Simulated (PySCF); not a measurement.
**Finite-field polarisability of Kr (krypton, neutral)**

[Kr], closed-shell 1S. All numbers are calculated (PySCF 2.14, a scalar-relativistic core potential, in aug-cc-pVQZ-PP with ECP10MDF). Frozen: 3s2 3p6 3d10. Energy changes in a uniform field (μhartree):

```csv
axis,F (au),HF,MP2,CCSD,CCSD(T)
x,0.0035,-100.554,-103.843,-102.974,-103.758
x,0.007,-402.346,-415.527,-412.045,-415.187
```

Derive α along x at CCSD(T) from the two fields.

With ΔE = −αF²/2 − γF⁴/24, α = −(16 ΔE(F) − ΔE(2F))/(6F²) = 16.94 bohr³.

And the mean polarisability at each level?

HF 16.42, MP2 16.95, CCSD 16.81, CCSD(T) 16.94 bohr³. Reference: 16.78 ± 0.02 bohr³ (recommended; Schwerdtfeger and Nagle, table of static dipole polarizabilities (2023 update)).
